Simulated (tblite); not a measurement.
C5H14OSeSi.
Atom-mapped SMILES: `[CH3:1][Se:2][Si@H:3]([OH:4])[C:5]([CH3:6])([CH3:7])[CH3:8]` (hydrogens: H9, H10, H11 on C1; H12 on Si3; H13 on O4; H14, H15, H16 on C6; H17, H18, H19 on C7; H20, H21, H22 on C8)

Computed with GFN2-xTB (tblite), gas phase: L-BFGS steps from a force-field or distance-geometry start until the largest atomic force falls under 0.01 eV/Å.

Step 15: E = -731.6841 eV
```
atom  x, y, z in Å  |  force x, y, z in eV/Å
C1      3.6103    0.1822   -0.8170    0.049  -0.023  -0.023
Se2     2.2655    0.8993    0.3964   -0.054  -0.001   0.034
Si3     0.5945   -0.3869   -0.5029   -0.022  -0.090  -0.051
O4      0.4956   -0.0428   -2.0899   -0.005   0.055  -0.003
C5     -1.0528   -0.1190    0.4319    0.007   0.007  -0.012
C6     -0.8817   -0.4781    1.9031    0.021  -0.010   0.045
C7     -2.1132   -1.0159   -0.1964   -0.035  -0.027  -0.020
C8     -1.4839    1.3407    0.3104   -0.005   0.057   0.003
H9      4.5551    0.6688   -0.5967   -0.001   0.000   0.003
H10     3.3185    0.3732   -1.8461   -0.018   0.030   0.032
H11     3.6884   -0.8878   -0.6489    0.044   0.006   0.007
H12     1.0330   -1.7780   -0.5697   -0.016  -0.002   0.018
H13     0.3980    0.8628   -2.3794   -0.018  -0.028  -0.047
H14    -1.8095   -0.3460    2.4566   -0.063   0.037  -0.043
H15    -0.5722   -1.5142    2.0104    0.026  -0.045   0.008
H16    -0.1247    0.1560    2.3594    0.062   0.021   0.027
H17    -1.8301   -2.0618   -0.1228    0.030  -0.038   0.004
H18    -3.0720   -0.8917    0.3037   -0.019   0.042   0.046
H19    -2.2480   -0.7765   -1.2475    0.015   0.001  -0.047
H20    -2.4163    1.5189    0.8434   -0.025  -0.039   0.036
H21    -0.7250    1.9979    0.7331    0.038   0.030   0.007
H22    -1.6397    1.6134   -0.7317   -0.011   0.015  -0.026
```

Step 16: E = -731.6857 eV
```
atom  x, y, z in Å  |  force x, y, z in eV/Å
C1      3.6132    0.1824   -0.8158    0.013  -0.012  -0.006
Se2     2.2611    0.8936    0.3969    0.019   0.031   0.053
Si3     0.5942   -0.3866   -0.5056   -0.052  -0.113  -0.034
O4      0.4988   -0.0446   -2.0924   -0.013   0.046  -0.025
C5     -1.0519   -0.1186    0.4322    0.002   0.003  -0.013
C6     -0.8810   -0.4779    1.9049    0.009  -0.002   0.014
C7     -2.1137   -1.0160   -0.1962   -0.018  -0.011  -0.009
C8     -1.4841    1.3421    0.3113    0.001   0.026   0.005
H9      4.5580    0.6700   -0.5970   -0.023   0.003   0.010
H10     3.3160    0.3759   -1.8426   -0.001   0.019   0.019
H11     3.6920   -0.8876   -0.6483    0.046   0.005   0.000
H12     1.0332   -1.7764   -0.5769   -0.016  -0.022   0.023
H13     0.3968    0.8588   -2.3857   -0.020  -0.006  -0.051
H14    -1.8111   -0.3435    2.4546   -0.045   0.030  -0.037
H15    -0.5731   -1.5149    2.0139    0.019  -0.025   0.000
H16    -0.1240    0.1559    2.3631    0.047   0.011   0.011
H17    -1.8313   -2.0626   -0.1224    0.027  -0.021   0.009
H18    -3.0723   -0.8899    0.3047   -0.009   0.036   0.034
H19    -2.2481   -0.7776   -1.2482    0.015   0.003  -0.026
H20    -2.4164    1.5169    0.8462   -0.014  -0.028   0.028
H21    -0.7250    2.0004    0.7333    0.022   0.016   0.001
H22    -1.6417    1.6147   -0.7310   -0.010   0.011  -0.008
```

Step 17: E = -731.6867 eV
```
atom  x, y, z in Å  |  force x, y, z in eV/Å
C1      3.6153    0.1823   -0.8149   -0.019   0.002   0.016
Se2     2.2588    0.8902    0.3987    0.054   0.027   0.044
Si3     0.5933   -0.3881   -0.5082   -0.055  -0.085  -0.014
O4      0.5011   -0.0455   -2.0945   -0.018   0.026  -0.035
C5     -1.0514   -0.1183    0.4323   -0.002  -0.002  -0.008
C6     -0.8805   -0.4778    1.9067    0.000   0.006  -0.015
C7     -2.1146   -1.0163   -0.1962    0.001   0.006   0.004
C8     -1.4843    1.3436    0.3122    0.006  -0.007   0.006
H9      4.5596    0.6712   -0.5968   -0.028   0.008   0.015
H10     3.3143    0.3780   -1.8400    0.008   0.011   0.009
H11     3.6955   -0.8874   -0.6479    0.044   0.002  -0.004
H12     1.0333   -1.7759   -0.5827   -0.013  -0.048   0.025
H13     0.3955    0.8556   -2.3918   -0.022   0.014  -0.050
H14    -1.8132   -0.3411    2.4527   -0.014   0.021  -0.034
H15    -0.5736   -1.5158    2.0164    0.008   0.004  -0.003
H16    -0.1228    0.1561    2.3659    0.021  -0.006  -0.005
H17    -1.8316   -2.0634   -0.1218    0.014   0.003   0.010
H18    -3.0727   -0.8878    0.3061    0.005   0.024   0.015
H19    -2.2479   -0.7781   -1.2491    0.011  -0.002   0.000
H20    -2.4168    1.5149    0.8489    0.005  -0.017   0.016
H21    -0.7245    2.0024    0.7337    0.003   0.002  -0.006
H22    -1.6434    1.6157   -0.7306   -0.009   0.009   0.013
```

**Question.** Estimate the geometry and energy of step 18. (The exact step hangs on the optimiser's Hessian estimate; all steps are aligned on step 17, rigid shifts and turns removed.)

**Answer.** E = -731.6875 eV, largest force 0.072 eV/Å
```
atom  x, y, z in Å  |  force x, y, z in eV/Å
C1      3.6166    0.1824   -0.8141   -0.034   0.012   0.029
Se2     2.2583    0.8882    0.4010    0.051   0.003   0.024
Si3     0.5917   -0.3906   -0.5104   -0.029  -0.032  -0.005
O4      0.5027   -0.0458   -2.0964   -0.021   0.007  -0.031
C5     -1.0512   -0.1182    0.4324   -0.003  -0.005  -0.003
C6     -0.8802   -0.4775    1.9077   -0.004   0.010  -0.032
C7     -2.1152   -1.0164   -0.1961    0.012   0.015   0.013
C8     -1.4845    1.3446    0.3130    0.008  -0.027   0.006
H9      4.5602    0.6722   -0.5964   -0.024   0.015   0.018
H10     3.3134    0.3798   -1.8379    0.011   0.005   0.003
H11     3.6990   -0.8872   -0.6477    0.038   0.000  -0.006
H12     1.0333   -1.7766   -0.5869   -0.010  -0.067   0.025
H13     0.3942    0.8534   -2.3976   -0.023   0.025  -0.042
H14    -1.8150   -0.3389    2.4508    0.012   0.013  -0.030
H15    -0.5740   -1.5163    2.0181   -0.003   0.026  -0.004
H16    -0.1216    0.1561    2.3676   -0.003  -0.020  -0.017
H17    -1.8316   -2.0639   -0.1210    0.001   0.022   0.011
H18    -3.0729   -0.8858    0.3075    0.015   0.013   0.000
H19    -2.2474   -0.7785   -1.2497    0.006  -0.006   0.020
H20    -2.4170    1.5132    0.8513    0.019  -0.008   0.007
H21    -0.7241    2.0038    0.7338   -0.010  -0.009  -0.010
H22    -1.6449    1.6166   -0.7299   -0.008   0.008   0.026
```

The energy changes by -0.0008 eV. The first-order estimate −F·Δx gives -0.0011 eV and the mean of the old and new forces, exact on a quadratic surface, -0.0008 eV. The step makes an angle of 62° with the force vector and moves no atom by more than 0.006 Å.

The cost below is that of the whole relaxation. Time: 0.63 s wall. Hardware: Arm Neoverse V1, one thread, no GPU, on a shared host.
